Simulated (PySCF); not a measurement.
Diatomics of Pb with the halogens

r²SCAN with double-zeta basis sets in PySCF, for the lowest determinant that a PBE0 search found; no spin–orbit coupling. De refers to high-spin ground-configuration atoms. A positive dipole means M(−)Pb(+).

```json
{"M": "F", "basis": "def2-SVP", "state (unpaired electrons)": "doublet (π ↑)", "Re (Å)": "2.069", "ωe (cm⁻¹)": "545", "De (eV)": "4.46", "μ (D)": "3.30"}
{"M": "Cl", "basis": "def2-SVP", "state (unpaired electrons)": "doublet (π ↑)", "Re (Å)": "2.496", "ωe (cm⁻¹)": "322", "De (eV)": "3.77", "μ (D)": "3.51"}
{"M": "Br", "basis": "def2-SVP", "state (unpaired electrons)": "doublet (π ↑)", "Re (Å)": "2.638", "ωe (cm⁻¹)": "214", "De (eV)": "3.46", "μ (D)": "3.47"}
{"M": "I", "basis": "def2-SVP", "state (unpaired electrons)": "doublet (π ↑)", "Re (Å)": "2.830", "ωe (cm⁻¹)": "166", "De (eV)": "3.01", "μ (D)": "3.28"}
{"M": "At", "basis": "def2-SVP", "state (unpaired electrons)": "doublet (π ↑)", "Re (Å)": "2.912", "ωe (cm⁻¹)": "139", "De (eV)": "2.78", "μ (D)": "2.85"}
```

Problem. By what factor does the harmonic wavenumber vary along the series?

Solution. At r²SCAN it runs from 139 cm⁻¹ (AtPb) to 545 cm⁻¹ (PbF), a factor of 3.92.

Down a group the atoms grow and get heavier, so bonds lengthen and wavenumbers fall; this series shows no clear exception.

Spin–orbit coupling is left out, which matters for elements this heavy, above all for dissociation energies. States were picked by a PBE0 search and need not be the measured ground states.
